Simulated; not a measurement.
Species: U6+. Configuration: [Rn]. Method: Dirac Kohn-Sham, PBE, spin-unpolarised, spherical densities, finite nucleus; Fermi nuclear charge, rms radius 5.8571 fm; computed with a radial shooting solver on a logarithmic mesh with Libxc functionals.

Normalised radial functions P(r) = r R(r) (large component), r in bohr:

r	6s1/2	5f5/2
0.002341	0.1135	0.0000
0.003122	0.1273	0.0000
0.004197	0.1373	0.0000
0.005598	0.1389	0.0000
0.007466	0.1269	0.0001
0.01004	0.0939	0.0002
0.01339	0.0369	0.0004
0.018	-0.0461	0.0012
0.02401	-0.1360	0.0032
0.03202	-0.2011	0.0082
0.04305	-0.1905	0.0205
0.05742	-0.0663	0.0471
0.07659	0.1402	0.0999
0.103	0.2905	0.1945
0.1373	0.1901	0.3247
0.1846	-0.1660	0.4582
0.2463	-0.4089	0.4990
0.3285	-0.1645	0.3502
0.4416	0.4094	-0.0299
0.589	0.5607	-0.5099
0.7919	-0.0585	-0.8935
1.056	-0.8271	-0.9857
1.409	-1.0235	-0.8057
1.894	-0.6382	-0.4818
2.526	-0.2201	-0.2035
3.369	-0.0387	-0.0546
4.53	-0.0026	-0.0073

6s1/2: eigenvalue -114.02 eV, 5 radial nodes at r = 0.0154, 0.0634, 0.163, 0.358, 0.776 bohr, <r> = 1.40 bohr, 90 % of the charge inside 1.96 bohr. 5f5/2 (empty): eigenvalue -72.040 eV, 1 radial node at r = 0.433 bohr, <r> = 1.20 bohr, 90 % of the charge inside 1.83 bohr.

Run time: the run behind this needed 0.17 s on one thread of Intel Xeon Platinum 8375C. The host was shared with other jobs, which can slow a run.
